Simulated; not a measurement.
Reactions of CH7BSSi, SMILES `[SiH3]CBS`.

Isolated molecules relaxed with PBE0-D4/def2-TZVP; ΔE leaves out vibrations. CCSD(T)/CBS is the MP2 limit (def2-TZVPP, def2-QZVPP) plus CCSD(T) − MP2 in def2-TZVPP, frozen cores. This one scheme is used for every species. One conformer a species, not always the lowest.

Q: Order these by ΔE at CCSD(T)/CBS, lowest first. (Estimate.)
A. `[SiH3]CBS` + CH₃NH₂ → `CNBS` + `C[SiH3]`
B. `[SiH3]CBS` + `CC(N)S` → `CC(S)N[SiH3]` + `CBS`
C. `[SiH3]CBS` + H₂ → `CBS` + SiH₄
D. `[SiH3]CBS` + `F[SiH3]` → `F[SiH2]BC[SiH3]` + H₂S

A: A (-105.6 kJ/mol), B (-45.4 kJ/mol), C (-11.1 kJ/mol), D (+114.4 kJ/mol).

Largest T1 diagnostic: 0.013, for `[SiH3]CBS`.

Wall times of runs on species here: MP2/def2-QZVPP single point (7 runs), 4.9 to 34 s each. They ran on 2 to 4 threads of AMD EPYC 7B13 or Arm Neoverse V1 (where recorded). Some shared hosts; development build.
